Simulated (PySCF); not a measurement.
Isomers of C8H9N, from PySCF 2.14.0, PBE/def2-SV(P) geometry optimisation, gas phase. One conformer each, no zero-point energy, no frequencies.

Question: Which is lower in electronic energy at this level?
A. `C=C1C=CC(=C)C(N)=C1`: A = 2971, B = 1409, C = 957.8 MHz, dipole 1.88 D
B. `c1cc(=CN)ccc1=C`: A = 4766, B = 984.5, C = 816.2 MHz, dipole 4.45 D

Answer: B. That is `C=C1C=CC(=CN)C=C1`, 3.7 kcal/mol below the other.

```
           SMILES                                                   mapped SMILES      E (Eh)  relative (kcal/mol)  relative (kJ/mol)  dipole (D)
  C=c1ccc(=CN)cc1    [CH2:1]=[c:2]1[cH:3][cH:4][c:5](=[CH:6][NH2:7])[cH:8][cH:9]1  -364.22358                  0.0                0.0        4.45
C=c1ccc(=C)c(N)c1  [CH2:1]=[c:2]1[cH:3][cH:4][c:5](=[CH2:6])[c:7]([NH2:8])[cH:9]1  -364.21773                  3.7               15.4        1.88
```

Cost: of two timed runs behind this (PBE/def2-SV(P) geometry optimisation; inputs of 18 atoms), the shorter took 69 s of wall time and the longer 2.1 min, on one thread of Arm Neoverse V2 or Intel Xeon Platinum 8259CL. The hosts were shared with other jobs, which can slow a run.
